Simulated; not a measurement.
`C[SiH2]B(O)Cl` + `Cl[SiH]1CC1` → `C[C@H]1C[Si@H]1Cl` + `OB([SiH3])Cl`  (formal exchange of groups at a C–Si bond)

Isolated molecules relaxed with PBE0-D4/def2-TZVP; ΔE leaves out vibrations. CCSD(T)/CBS adds triple-zeta CCSD(T) − MP2 to the extrapolated MP2 energy (def2 sets, frozen cores). DFT in def2-TZVPP. Each species was taken in one conformer, which may not be the lowest.

Q: Is it downhill or uphill in electronic energy at CCSD(T)/CBS, and by how much? (An estimate is asked.)

A: The calculation gave: Uphill: ΔE = +33.4 kJ/mol.

Q: What do these levels give: PBE-D4, r2SCAN-D4, PBE0-D4, ωB97M-V, B2PLYP, PBE, r2SCAN, HF/def2-TZVPP, SCS-MP2/def2-TZVPP, MP2/def2-QZVPP, MP2/CBS(def2), CCSD/CBS(def2)? (Estimate.)

A: The calculation gave: PBE-D4 34.0, r2SCAN-D4 37.3, PBE0-D4 34.7, ωB97M-V 36.2, B2PLYP 34.4, PBE 35.4, r2SCAN 37.6, HF/def2-TZVPP 32.2, SCS-MP2/def2-TZVPP 31.4, MP2/def2-QZVPP 33.9, MP2/CBS(def2) 34.3, CCSD/CBS(def2) 33.7 kJ/mol.

Largest T1 diagnostic among the species: 0.013.

Wall times of runs on species here: PBE0-D4/def2-TZVP vibrational analysis (2 runs), 1.8 to 2.7 min each. They ran on 2 threads of Arm Neoverse V1 or Arm Neoverse V2. Shared hosts; development build.
